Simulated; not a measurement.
`[CH3][GeH]([F])[N]=C=O` + NH₃ → `[CH3][GeH]([NH2])[F]` + `N=C=O` at 700 K and 1 bar (ligand exchange at a Ge–N bond).

Program: an electronic-structure code. Geometries: PBE0-D4/def2-TZVP. ΔE: electronic, gas phase. CCSD(T)/CBS is the MP2 limit (def2-TZVPP, def2-QZVPP) plus CCSD(T) − MP2 in def2-TZVPP, frozen cores. This one scheme is used for every species. For Ge outer-core shells are correlated without core-valence functions, which leaves a few kJ/mol of doubt a bond. Scalar relativity is left out up to krypton. Each species was taken in one conformer, which may not be the lowest.

```
                 species  CCSD(T)/CBS energy (Eh)  H − E (kJ/mol)  S (J/(mol·K))
`[CH3][GeH]([F])[N]=C=O`              -2384.36410           241.5          507.3
                     NH₃                -56.50880           116.9          226.5
  `[CH3][GeH]([NH2])[F]`              -2272.33936           265.9          447.9
                 `N=C=O`               -168.51995            89.3          283.6
```

H − E and S are ideal-gas, rigid-rotor, harmonic terms from PBE0-D4/def2-TZVP, for one conformer and one mirror image of each species. 1 Eh = 2625.50 kJ/mol, R = 8.31446 J/(mol·K).

Question: By hand: ΔE, ΔH, ΔS and ΔG.

Answer: ΔE = (-2272.33936) + (-168.51995) − (-2384.36410) − (-56.50880) = 0.01359 Eh = 35.7 kJ/mol. Δ(H − E) = 265.9 + 89.3 − 241.5 − 116.9 = -3.2, so ΔH = 32.5 kJ/mol. ΔS = 447.9 + 283.6 − 507.3 − 226.5 = -2.3 J/(mol·K). ΔG = 32.5 − 700 × (-2.3)/1000 = 34.1 kJ/mol.

Question: By hand: the equilibrium constant, and the temperature at which ΔG would vanish if ΔH and ΔS stayed fixed.

Answer: log₁₀ K = −ΔG/(RT ln 10) = -2.5. ΔH and −TΔS have one sign here, so there is no such temperature.

The number of gas molecules stays the same, so ΔS is small and ΔH decides. A doubt of 5 kJ/mol in ΔE shifts log₁₀ K by 0.4 here. Other conformers and mirror images would add mixing entropy, several J/(mol·K) or more a flexible species. Modes under 60 cm⁻¹, often nearly free rotors, make the harmonic entropy too high. These are equilibria of isolated gas molecules and say nothing of rates. Largest T1 diagnostic: 0.018 (customary marks: 0.02 for closed shells, 0.045 for open ones).

ΔS is within the doubt of such terms, so its sign, and with it that verdict, could turn.

Wall times of runs on species here (4 to 10 atoms): PBE0-D4/def2-TZVPP single point (4 runs), 0.46 to 3.5 s each on 2 to 4 threads; PBE0-D4/def2-TZVP relaxation (4 runs), 2.4 s to 2.7 min each on 2 to 4 threads; CCSD(T)/def2-QZVPP single point (2 runs), 10 to 28 s each on 2 threads; MP2/def2-QZVPP single point (2 runs), 24 to 29 s each on 4 threads; PBE0-D4/def2-TZVP vibrational analysis (4 runs), 7.5 s to 3.3 min each on 2 to 4 threads; CCSD(T)/def2-TZVPP single point (4 runs), 1.6 s to 6.2 min each on 2 to 4 threads. They ran on various AMD EPYC and Arm Neoverse processors (where recorded). Some hosts were shared with other jobs. The program was a development build.
